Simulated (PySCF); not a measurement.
H₆Ge₂Mg, singlet, at a GFN2-xTB geometry (such geometries of metal compounds can be far from the true shape).

Input for PySCF:
```python
from pyscf import gto, scf, solvent

mol = gto.M(
    atom='''
Mg   -0.47428905    0.63651545   -0.53806087
Ge    1.83193587    0.14371701   -1.23691880
H     2.01671697   -1.38002919   -1.27948137
H     2.79507322    0.47041019   -2.36567130
H     2.81342402    0.39322952   -0.08457679
Ge   -1.71654869   -0.29852657    1.36782829
H    -1.56537794   -1.82646159    1.34993721
H    -0.94957252   -0.07574843    2.67763172
H    -3.11118497   -0.26568002    1.96978754
''',
    basis='6-31g',
    verbose=3,
)

mf = scf.RHF(mol)
mf = mf.PCM()
mf.with_solvent.method = 'COSMO'
mf.with_solvent.eps = 46.826
mf.kernel()
```

Q: What does this run give for the total energy, Mulliken (on the basis functions themselves) charges in atom order, HOMO energy, dipole moment?

A: 
```json
{
 "total_energy": "-4353.0976 Eh",
 "Mulliken (on the basis functions themselves) charges in atom order": "Mg1 1.04, Ge2 0.04, H3 -0.19, H4 -0.17, H5 -0.19, Ge6 0.04, H7 -0.19, H8 -0.19, H9 -0.17",
 "HOMO energy": "-8.90 eV",
 "dipole_moment": "7.47 D"
}
```
